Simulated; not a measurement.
PBE against PBE0 for disilylmethane. Each level is taken at its own relaxed geometries (where no basis is named, def2-TZVP; DFT functionals carry a dispersion term only where D3 is named).

The structure compared is the lowest at PBE0 among those that both levels reach and that pass the checks made (modes over 15 cm⁻¹, clear bonding, no singlet with degenerate open orbitals and, where defined, T1 under 0.022 for singlets or 0.03 for open shells and <S²> within 0.1 of the pure value). Its geometry at PBE0:

```xyz
11

Si     1.4331     0.7034     0.0150
C      0.2287    -0.7244    -0.1224
Si    -1.5750    -0.2542     0.0609
H      2.8354     0.2355    -0.1546
H      1.1485     1.7219    -1.0312
H      1.3129     1.3530     1.3479
H      0.4775    -1.4678     0.6426
H      0.3678    -1.2091    -1.0947
H     -1.9665     0.7119    -1.0004
H     -1.8112     0.3815     1.3849
H     -2.4513    -1.4519    -0.0478
```
Charge 0, spin multiplicity 1.

```csv
quantity,PBE,r2SCAN,B3LYP (VWN5),PBE0,PBE − PBE0
mean C–H bond of the singlet (Å),1.102,1.096,1.095,1.095,+0.007
mean C–Si bond of the singlet (Å),1.885,1.874,1.881,1.873,+0.012
mean Si–H bond of the singlet (Å),1.497,1.486,1.484,1.488,+0.009
highest mode of the singlet (cm⁻¹),3029,3087,3068,3110,-81
harmonic zero-point energy of the singlet (kcal/mol),46.54,47.85,48.02,47.94,-1.40
```

Singlets are unrestricted at PBE, r2SCAN, B3LYP (VWN5), PBE0. Only some starts were tried; other isomers or loose complexes may lie lower. Multiplicity 3 is left out (loose pieces at PBE0). Multiplicity 5 is left out (unconverged or unlike at the two levels, or too high above the lowest end found). Modes are matched by rank, not by symmetry. 

PBE0 is itself an approximate functional, so these are differences between two approximations. Differences are taken before rounding.
Bonds are judged by distance (1.2 times the sum of covalent radii, 1.32 for bridging hydrogen, 1.5 where pieces are held stiffly; atoms across a flat four-ring of two O, N, S or halogen bridges, and doubly bridged s-block atoms, are not joined).
